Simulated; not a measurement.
The same hydrogenolysis along the group B, Al, Ga, In.

Program: an electronic-structure code. Geometries: PBE0-D4/def2-TZVP. ΔE: electronic, gas phase. CCSD(T)/CBS adds triple-zeta CCSD(T) − MP2 to the extrapolated MP2 energy (def2 sets, frozen cores). Small cases extrapolate CCSD(T) itself. Functionals use def2-TZVPP. def2 core potentials past Kr. For Ga, In outer-core shells are correlated without core-valence functions, which leaves a few kJ/mol of doubt a bond. Scalar relativity is left out up to krypton.

```
                                            reaction  PBE0-D4 (kcal/mol)  CCSD(T)/CBS(def2) (kcal/mol)
                 `N#CB(Cl)Cl` + H₂ → `ClBCl` + `C#N`                 3.5                           2.0
`N#[C][Al]([Cl])[Cl]` + H₂ → `[Cl][AlH][Cl]` + `C#N`                 8.3                           9.2
`N#[C][Ga]([Cl])[Cl]` + H₂ → `[Cl][GaH][Cl]` + `C#N`                 0.4                           1.5
`N#[C][In]([Cl])[Cl]` + H₂ → `[Cl][InH][Cl]` + `C#N`                -2.2                          -0.2
```

Largest T1 diagnostic: 0.014, for `C#N`.

Extrapolated directly: `N#CB(Cl)Cl` + H₂ → `ClBCl` + `C#N`.

Wall-clock times of runs on species here (2 to 5 atoms): PBE0-D4/def2-TZVPP single point (10 runs), 0.05 to 4.3 s each; PBE0-D4/def2-TZVP vibrational analysis (10 runs), 0.15 s to 2.3 min each. They ran on 2 to 4 threads of AMD EPYC 7R13 or Arm Neoverse V2 (where recorded). Some hosts were shared, so the times are rough. The program was a development build.
